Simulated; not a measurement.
One change: `ClB[CH2][SnH3]` becomes `[SiH3]NCBCl`.

PBE0-D4/def2-TZVP geometries, multiplicity 1. Each molecule was computed in one conformer, which needn't be the lowest.

Elements past krypton have def2 core potentials.

| property | `ClB[CH2][SnH3]` |
| --- | --- |
| size of the dipole moment (PBE/def2-TZVPP) / D | 1.80 |
| HOMO energy (PBE/def2-TZVPP) / eV | -6.93 |
| HOMO–LUMO gap (PBE0/def2-TZVPP) / eV | 7.00 |
| LUMO energy (PBE/def2-TZVPP) / eV | -2.12 |
| size of the dipole moment (B3LYP/def2-TZVPP) / D | 1.82 |
| LUMO energy (PBE0/def2-TZVPP) / eV | -1.22 |

Task: Give the same properties after the change, and the shifts. (Estimate.)

Result: The calculation gave: 
```tsv
property	`[SiH3]NCBCl`	shift
size of the dipole moment (PBE/def2-TZVPP) / D	1.70	-0.10
HOMO energy (PBE/def2-TZVPP) / eV	-5.67	1.26
HOMO–LUMO gap (PBE0/def2-TZVPP) / eV	5.66	-1.34
LUMO energy (PBE/def2-TZVPP) / eV	-2.37	-0.25
size of the dipole moment (B3LYP/def2-TZVPP) / D	1.69	-0.13
LUMO energy (PBE0/def2-TZVPP) / eV	-1.38	-0.16
```

With PBE0 the HOMO rises by 1.18 eV and the LUMO falls by 0.16 eV, so the gap narrows by about 1.34 eV. PBE moves the HOMO by 1.26 eV and ωB97M-V by 1.03 eV. Dipoles are sizes alone; their direction can turn.

B3LYP here is the variant with VWN-RPA as its local correlation; programs differ in this.

Positive LUMOs are unbound, so they and the gaps depend on the basis.

Wall-clock times of runs on species here (10 to 12 atoms): PBE0-D4/def2-TZVPP single point (2 runs), 2.5 to 2.9 s each; wB97M-V/def2-TZVPP single point (2 runs), 8 to 12 s each; PBE0-D4/def2-TZVP relaxation (2 runs), 25 to 63 s each. They ran on 4 threads of Arm Neoverse V1 or Intel Xeon Platinum 8488C. The hosts were shared, so the times are rough. The program was a development build.
